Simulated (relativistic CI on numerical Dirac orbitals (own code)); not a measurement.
Level scheme of Mc¹⁴⁺

Calculated at this level of theory: Dirac-Coulomb-Breit CI, orbitals from a KLI potential per configuration, a model potential for QED, unscaled Slater integrals (own radial code, finite nucleus).

Configuration list (outside the closed core [Xe] 4f14 5d10): 5f14.6s2.6p6.6d, 5f14.6s2.6p6.7s, 5f14.6s2.6p6.6f, 5f14.6s2.6p5.6d2, 5f14.6s2.6p6.7p, 5f14.6s2.6p6.5g, 5f14.6s2.6p6.6g, 5f14.6s2.6p5.6d.6f, 5f14.6s2.6p6.7d, 5f14.6s.6p6.6d2, 5f14.6s2.6p6.8s, 5f14.6s2.6p5.6d.7s, 5f13.6s2.6p6.6d.5g, 5f13.6s2.6p6.6d2. Double excitations out of closed p, d and f shells are left out; levels of such configurations are missing from the list, as are those of other unlisted configurations, and high levels can miss mixing partners.

The lowest level is 5f14.6s2.6p6.6d 2D_3/2, with 100 % of that term; Hund's rules for 5f14.6s2.6p6.6d give 2D with J = 3/2, in agreement.

| No. | Configuration | Term | J | E (cm⁻¹) | % | Next component (%) | jj configuration (%) |
| --- | --- | --- | --- | --- | --- | --- | --- |
| 1 | 5f14.6s2.6p6.6d | 2D | 3/2 | 0 | 100 |  | 6d3/2 (100) |
| 2 | 5f14.6s2.6p6.6d | 2D | 5/2 | 59022 | 100 |  | 6d5/2 (100) |
| 3 | 5f14.6s2.6p6.7s | 2S | 1/2 | 268558 | 100 |  | 7s (100) |
| 4 | 5f14.6s2.6p6.7p | 2P° | 1/2 | 410579 | 97 | 2 5f14.6s2.6p5.6d2 2P° | 7p1/2 (97) |
| 5 | 5f14.6s2.6p5.6d2 | 4D° | 3/2 | 464063 | 45 | 23 4F° | 6p3/2^3 6d3/2^2 (96) |
| 6 | 5f14.6s2.6p5.6d2 | 4D° | 1/2 | 464874 | 87 | 11 2P° | 6p3/2^3 6d3/2^2 (88) |
| 7 | 5f14.6s2.6p5.6d2 | 4F° | 5/2 | 475560 | 37 | 22 2D° | 6p3/2^3 6d3/2^2 (93) |
| 8 | 5f14.6s2.6p5.6d2 | 2G° | 7/2 | 482962 | 32 | 32 4G° | 6p3/2^3 6d3/2^2 (98) |
| 9 | 5f14.6s2.6p5.6d2 | 4P° | 3/2 | 504802 | 28 | 25 2P° | 6p3/2^3 6d3/2^2 (92) |
| 10 | 5f14.6s2.6p5.6d2 | 4D° | 5/2 | 515124 | 45 | 24 4P° | 6p3/2^3 6d3/2 6d5/2 (97) |
| 11 | 5f14.6s2.6p5.6d2 | 4D° | 7/2 | 526709 | 41 | 37 4F° | 6p3/2^3 6d3/2 6d5/2 (92) |
| 12 | 5f14.6s2.6p5.6d2 | 4G° | 9/2 | 527557 | 69 | 16 2G° | 6p3/2^3 6d3/2 6d5/2 (99) |
| 13 | 5f14.6s2.6p5.6d2 | 4D° | 3/2 | 533135 | 40 | 37 2D° | 6p3/2^3 6d3/2 6d5/2 (92) |
| 14 | 5f14.6s2.6p5.6d2 | 4P° | 5/2 | 534418 | 38 | 37 2F° | 6p3/2^3 6d3/2 6d5/2 (95) |
| 15 | 5f14.6s2.6p5.6d2 | 2H° | 11/2 | 540455 | 57 | 42 4G° | 6p3/2^3 6d3/2 6d5/2 (94) |
| 16 | 5f14.6s2.6p5.6d2 | 2G° | 7/2 | 542532 | 46 | 30 2F° | 6p3/2^3 6d3/2 6d5/2 (98) |
| 17 | 5f14.6s2.6p5.6d2 | 2S° | 1/2 | 548935 | 31 | 30 4P° | 6p3/2^3 6d3/2 6d5/2 (98) |
| 18 | 5f14.6s2.6p6.6f | 2F° | 5/2 | 554520 | 26 | 23 5f14.6s2.6p5.6d2 2F° | 6p3/2^3 6d3/2 6d5/2 (69) |
| 19 | 5f14.6s2.6p5.6d2 | 2F° | 7/2 | 556022 | 35 | 31 4D° | 6p3/2^3 6d3/2 6d5/2 (96) |
| 20 | 5f14.6s2.6p5.6d2 | 2D° | 3/2 | 561645 | 34 | 31 4S° | 6p3/2^3 6d3/2 6d5/2 (96) |
| 21 | 5f14.6s2.6p5.6d2 | 4D° | 5/2 | 561936 | 29 | 25 5f14.6s2.6p6.6f 2F° | 6p3/2^3 6d3/2 6d5/2 (70) |
| 22 | 5f14.6s2.6p5.6d2 | 2G° | 9/2 | 565058 | 58 | 25 4F° | 6p3/2^3 6d3/2 6d5/2 (93) |
| 23 | 5f14.6s2.6p6.6f | 2F° | 7/2 | 581533 | 52 | 22 5f14.6s2.6p5.6d2 2F° | 6f7/2 (52) |
| 24 | 5f14.6s2.6p5.6d2 | 4G° | 11/2 | 588704 | 57 | 42 2H° | 6p3/2^3 6d5/2^2 (94) |
| 25 | 5f14.6s2.6p6.7p | 2P° | 3/2 | 591381 | 98 | 1 5f14.6s2.6p5.6d2 2P° | 7p3/2 (98) |
| 26 | 5f14.6s2.6p5.6d2 | 2D° | 5/2 | 593782 | 54 | 18 4P° | 6p3/2^3 6d5/2^2 (96) |
| 27 | 5f14.6s2.6p5.6d2 | 2D° | 3/2 | 594780 | 48 | 23 4F° | 6p3/2^3 6d3/2 6d5/2 (91) |
| 28 | 5f14.6s2.6p5.6d2 | 2G° | 9/2 | 603425 | 50 | 37 4F° | 6p3/2^3 6d5/2^2 (93) |
| 29 | 5f14.6s2.6p5.6d2 | 2P° | 1/2 | 608056 | 69 | 12 4P° | 6p3/2^3 6d5/2^2 (62) |
| 30 | 5f14.6s2.6p5.6d2 | 2F° | 7/2 | 615347 | 42 | 29 4D° | 6p3/2^3 6d5/2^2 (76) |
| 31 | 5f14.6s2.6p5.6d2 | 2P° | 1/2 | 620312 | 61 | 22 2S° | 6p3/2^3 6d3/2 6d5/2 (55) |
| 32 | 5f14.6s2.6p6.6f | 2F° | 5/2 | 635515 | 45 | 42 5f14.6s2.6p5.6d2 2F° | 6p3/2^3 6d3/2 6d5/2 (48) |
| 33 | 5f14.6s2.6p5.6d2 | 2P° | 3/2 | 644289 | 60 | 23 2D° | 6p3/2^3 6d5/2^2 (97) |
| 34 | 5f14.6s2.6p5.6d2 | 2F° | 7/2 | 654067 | 33 | 26 2G° | 6p3/2^3 6d5/2^2 (67) |
| 35 | 5f14.6s2.6p5.6d2 | 2P° | 3/2 | 666330 | 56 | 12 2D° | 6p3/2^3 6d5/2^2 (87) |
| 36 | 5f14.6s2.6p5.6d2 | 2D° | 5/2 | 667530 | 58 | 14 4D° | 6p3/2^3 6d5/2^2 (88) |
| 37 | 5f14.6s2.6p6.5g | 2G | 7/2 | 674342 | 99 |  | 5g7/2 (99) |
| 38 | 5f14.6s2.6p6.5g | 2G | 9/2 | 676456 | 100 |  | 5g9/2 (100) |
| 39 | 5f14.6s2.6p5.6d.7s | 4P° | 1/2 | 725888 | 90 | 5 2P° | 6p3/2^3 6d3/2 7s (98) |
| 40 | 5f14.6s2.6p5.6d.7s | 4P° | 3/2 | 740599 | 65 | 27 4D° | 6p3/2^3 6d3/2 7s (91) |
| 41 | 5f14.6s2.6p5.6d.7s | 4D° | 5/2 | 752147 | 36 | 33 4F° | 6p3/2^3 6d3/2 7s (97) |
| 42 | 5f14.6s2.6p5.6d.7s | 4F° | 7/2 | 752748 | 51 | 38 2F° | 6p3/2^3 6d3/2 7s (96) |
| 43 | 5f14.6s2.6p5.6d.7s | 2P° | 1/2 | 755859 | 72 | 24 4D° | 6p3/2^3 6d3/2 7s (94) |
| 44 | 5f14.6s2.6p5.6d.7s | 2D° | 3/2 | 764333 | 52 | 19 4F° | 6p3/2^3 6d3/2 7s (97) |
| 45 | 5f14.6s2.6p5.6d.7s | 2F° | 5/2 | 765281 | 54 | 16 2D° | 6p3/2^3 6d3/2 7s (95) |
| 46 | 5f14.6s2.6p5.6d.7s | 4F° | 9/2 | 795258 | 100 |  | 6p3/2^3 6d5/2 7s (100) |
| 47 | 5f14.6s2.6p6.7d | 2D | 3/2 | 802719 | 100 |  | 7d3/2 (100) |
| 48 | 5f14.6s2.6p5.6d.7s | 2D° | 5/2 | 809406 | 53 | 37 4P° | 6p3/2^3 6d5/2 7s (96) |
| 49 | 5f14.6s2.6p5.6d.7s | 2F° | 7/2 | 817194 | 79 | 17 4F° | 6p3/2^3 6d5/2 7s (96) |
| 50 | 5f14.6s2.6p5.6d.7s | 2D° | 3/2 | 819367 | 48 | 40 2P° | 6p3/2^3 6d5/2 7s (97) |
| 51 | 5f14.6s2.6p5.6d.7s | 4D° | 7/2 | 822485 | 64 | 35 2F° | 6p3/2^3 6d5/2 7s (99) |
| 52 | 5f14.6s2.6p6.7d | 2D | 5/2 | 829077 | 100 |  | 7d5/2 (100) |
| 53 | 5f14.6s2.6p5.6d.7s | 2D° | 5/2 | 837899 | 59 | 28 2F° | 6p3/2^3 6d5/2 7s (98) |
| 54 | 5f13.6s2.6p6.6d2 | 2F° | 7/2 | 871032 | 32 | 29 4F° | 5f7/2^7 6d3/2^2 (98) |
| 55 | 5f13.6s2.6p6.6d2 | 4D° | 5/2 | 873964 | 32 | 25 4F° | 5f7/2^7 6d3/2^2 (96) |
| 56 | 5f13.6s2.6p6.6d2 | 4P° | 3/2 | 875757 | 34 | 25 4D° | 5f7/2^7 6d3/2^2 (95) |
| 57 | 5f13.6s2.6p6.6d2 | 2I° | 11/2 | 877563 | 39 | 27 4I° | 5f7/2^7 6d3/2^2 (98) |
| 58 | 5f13.6s2.6p6.6d2 | 2G° | 9/2 | 878801 | 27 | 27 4H° | 5f7/2^7 6d3/2^2 (99) |
| 59 | 5f14.6s2.6p5.6d.7s | 2P° | 1/2 | 890157 | 66 | 28 4D° | 6p3/2^3 6d5/2 7s (91) |
| 60 | 5f14.6s2.6p5.6d.7s | 2P° | 3/2 | 890227 | 56 | 16 2D° | 6p3/2^3 6d5/2 7s (88) |
| 61 | 5f14.6s2.6p6.8s | 2S | 1/2 | 894771 | 100 |  | 8s (100) |
| 62 | 5f13.6s2.6p6.6d2 | 2F° | 7/2 | 908696 | 27 | 24 4F° | 5f7/2^7 6d3/2^2 (93) |
| 63 | 5f13.6s2.6p6.6d2 | 4F° | 9/2 | 927464 | 67 | 22 4G° | 5f7/2^7 6d3/2 6d5/2 (97) |
| 64 | 5f13.6s2.6p6.6d2 | 4P° | 1/2 | 929397 | 41 | 38 4D° | 5f7/2^7 6d3/2 6d5/2 (88) |
| 65 | 5f13.6s2.6p6.6d2 | 4D° | 7/2 | 930957 | 33 | 25 2G° | 5f7/2^7 6d3/2 6d5/2 (92) |
| 66 | 5f13.6s2.6p6.6d2 | 4P° | 5/2 | 931235 | 28 | 22 4G° | 5f7/2^7 6d3/2 6d5/2 (77) |
| 67 | 5f13.6s2.6p6.6d2 | 4I° | 13/2 | 931539 | 64 | 23 2I° | 5f7/2^7 6d3/2 6d5/2 (100) |
| 68 | 5f13.6s2.6p6.6d2 | 4S° | 3/2 | 932237 | 25 | 23 4F° | 5f7/2^7 6d3/2 6d5/2 (89) |
| 69 | 5f13.6s2.6p6.6d2 | 4H° | 11/2 | 935106 | 52 | 24 4G° | 5f7/2^7 6d3/2 6d5/2 (100) |
| 70 | 5f13.6s2.6p6.6d2 | 2P° | 1/2 | 936807 | 53 | 28 2S° | 5f5/2^5 5f7/2^8 6d3/2^2 (53) |

Energies count from the lowest computed level; ° marks odd parity. Filled j subshells are mostly left out of the jj labels.

The mean weight of the leading LS term, summed over parents, in these 70 levels is 57 %, and that of the leading jj configuration (from the same eigenvectors) 91 %, so jj coupling describes them better and the LS labels are nominal.

At this charge energies of transitions that change n are usually good to better than 1 %, and those within a shell (Δn = 0) to a few per cent. Levels and lines within the n = 5 or 6 shells can be off by up to 10 % or somewhat more, and those that change n by about 2 %, since core polarisation is missing.

LS names give the leading component of a level, which can be under half, so a name can repeat, a term be missing and a line seem to break the LS rules.

Run time: the run behind this took 2.1 s of wall time on one thread of Intel Xeon Platinum 8375C (Ice Lake). The host was shared, so the time is rough.
